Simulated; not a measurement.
Consider the ligand exchange at the Si–C bond: `C[SiH2][CH2][GeH3]` + NH₃ → `C[SiH2]N` + `[CH3][GeH3]`.

Gas-phase electronic energies from the program, PBE0-D4/def2-TZVP geometries. CCSD(T)/CBS is the MP2 limit (def2-TZVPP, def2-QZVPP) plus CCSD(T) − MP2 in def2-TZVPP, frozen cores. This one scheme is used for every species. Functionals use def2-TZVPP. B3LYP here is the variant with VWN-RPA as its local correlation; programs differ in this. For Ge outer-core shells are correlated without core-valence functions, which leaves a few kJ/mol of doubt a bond. Scalar relativity is left out up to krypton. One conformer a species, not always the lowest.

`C[SiH2][CH2][GeH3]`:

```xyz
14

C     0.555   -0.893   -1.691
Si    0.298    0.816   -0.974
C     0.368    0.800    0.896
Ge   -0.963   -0.351    1.752
H    -0.230   -1.581   -1.367
H     0.543   -0.859   -2.783
H     1.517   -1.307   -1.377
H    -1.028    1.345   -1.401
H     1.342    1.739   -1.507
H     0.221    1.817    1.271
H     1.360    0.476    1.228
H    -2.373    0.001    1.244
H    -0.928   -0.175    3.281
H    -0.681   -1.829    1.425
```

NH₃:

```xyz
4

N     0.054   -0.274   -0.039
H     0.461    0.069    0.822
H     0.426    0.294   -0.791
H    -0.941   -0.089    0.008
```

`C[SiH2]N`:

```xyz
10

C    -0.970    0.875   -0.501
Si   -0.032   -0.687   -0.075
N     1.432   -0.483    0.805
H    -1.881    0.635   -1.058
H    -0.365    1.544   -1.118
H    -1.261    1.419    0.402
H     0.319   -1.384   -1.343
H    -0.915   -1.556    0.750
H     2.257   -0.121    0.355
H     1.416   -0.241    1.782
```

`[CH3][GeH3]`:

Cartesian coordinates in Å:
```
C -0.217 0.984 -0.240
Ge 0.192 -0.871 0.212
H -0.738 1.034 -1.196
H -0.852 1.429 0.527
H 0.702 1.567 -0.313
H -1.103 -1.697 0.311
H 0.923 -0.946 1.565
H 1.092 -1.501 -0.866
```

Problem. Is it downhill or uphill in electronic energy at CCSD(T)/CBS, and by how much? (Best estimate.)

Solution. The calculation gave: Downhill: ΔE = -0.41 eV.

Problem. What do these levels give: r2SCAN-D4, B3LYP-D4, ωB97M-V, PBE0, HF/def2-TZVPP, SCS-MP2/def2-TZVPP, CCSD/def2-TZVPP, CCSD(T)/def2-TZVPP, MP2/def2-QZVPP, HF/CBS(def2), MP2/CBS(def2), CCSD/CBS(def2)? (Estimate.)

Solution. The calculation gave: r2SCAN-D4 -0.45, B3LYP-D4 -0.46, ωB97M-V -0.45, PBE0 -0.45, HF/def2-TZVPP -0.62, SCS-MP2/def2-TZVPP -0.46, CCSD/def2-TZVPP -0.44, CCSD(T)/def2-TZVPP -0.41, MP2/def2-QZVPP -0.42, HF/CBS(def2) -0.63, MP2/CBS(def2) -0.41, CCSD/CBS(def2) -0.44 eV.

Largest T1 diagnostic among the species: 0.011.

In def2-TZVPP, CCSD(T) changes the Hartree–Fock value by +0.21 eV (the triples alone add +0.03 eV) and MP2 changes it by +0.20 eV. The D4 term adds +0.09 eV with B3LYP and +0.05 eV with PBE0; it sums over pairs of atoms, weighted by their polarisabilities, and B3LYP, whose exchange is more repulsive, gets the larger term.

Wall-clock times of runs on species here (4 to 14 atoms): PBE0-D4/def2-TZVPP single point (4 runs), 0.46 to 2.8 s each on 2 threads, plus one NVIDIA H100 GPU for one of the runs; r2SCAN-D4/def2-TZVPP single point (4 runs), 1.4 to 4.6 s each on 2 threads, plus one NVIDIA H100 GPU for one of the runs; B97M-V/def2-TZVPP single point (3 runs), 1.2 to 10 s each on 2 threads; CCSD(T)/def2-QZVPP single point, 10 s on 2 threads; MP2/def2-QZVPP single point (3 runs), 7.5 to 18 s each on 2 threads, plus one NVIDIA H100 GPU for one of the runs; PBE0-D4/def2-TZVP vibrational analysis (3 runs), 7.5 to 96 s each on 2 threads. The processor was AMD EPYC 7R13 (where recorded). Some hosts and some GPUs were shared, so the times are rough. The program was a development build.
